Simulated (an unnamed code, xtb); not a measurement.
**Isomers of C5H10BCl in order of energy**

4 gas-phase structures of C5H10BCl, from a drawn sample of its isomers (lower ones may exist). Each was relaxed with GFN2-xTB; where two conformers were screened, the lower at r2SCAN-D4/def2-SVP is listed:

A. `ClC1CCBCC1`, a singlet
B. `CC/C=C(/C)BCl`, a singlet
C. `C=C(BCl)CCC`, a singlet
D. `ClBC1CCCC1`, a singlet

Task: Estimate their order in r2SCAN-D4/def2-SVP energy at these geometries, lowest first.

Result: Calculated order at r2SCAN-D4/def2-SVP: D (0.0), B (38.5), C (48.5), A (81.4) kJ/mol.

Energies above the lowest of each column, in kJ/mol; the last columns are at B3LYP-D3(BJ)/def2-SVP geometries (a dash: not run or not comparable):

| structure | GFN2-xTB | HF/STO-3G | r2SCAN-D4/def2-SVP | B3LYP-D3(BJ)/def2-SVP | CCSD(T)/def2-SVP + ΔMP2/def2-TZVPP |
| --- | --- | --- | --- | --- | --- |
| D | 0.0 | 0.0 | 0.0 | 0.0 | 0.0 |
| B | 82.8 | 151.3 | 38.5 | 27.3 | 34.8 |
| C | 95.6 | 160.9 | 48.5 | 34.1 | 38.2 |
| A | 95.6 | 80.7 | 81.4 | 84.9 | – |

Every level run on D puts it lowest or level with the lowest. Flexible structures stand in one conformer each, not always the lowest. D keeps a small imaginary mode. Frequencies (GFN2-xTB) were run for B, C, D alone. ΔMP2 is the change of the MP2 energy from the smaller to the larger basis.

Over these structures GFN2-xTB departs from r2SCAN-D4/def2-SVP by 19.3 kJ/mol on average once a common shift is removed. The r2SCAN-D4/def2-SVP energy: about 2.2 s on a shared host. (unnamed code, xtb 6.7.1.)

Hardware used for the timed runs behind this: 4 threads of Arm Neoverse V1. The machines were shared with other jobs.
